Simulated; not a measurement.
Species: Rn72+. Configuration: [Ne] 3s2 3p2. Method: Dirac Kohn-Sham, LDA (Slater exchange, Perdew-Wang correlation), spin-unpolarised, spherical densities, point nucleus; open shells are shared between the two j in proportion to 2j + 1; computed with a radial shooting solver on a logarithmic mesh with Libxc functionals.

Spin-orbit splittings of the eigenvalues, e(l+1/2) - e(l-1/2), with zeta = 2 splitting/(2l+1) and mean radii in bohr:

shell  occ.  splitting (eV)  zeta (eV)  <r> j=l-1/2  <r> j=l+1/2
2p        6            2818       1879      0.05041      0.05953
3p        2           764.7      509.8       0.1407       0.1543
3d        0           173.8      69.53       0.1313       0.1354

The calculation behind this took 0.11 s on one thread (processor not recorded).
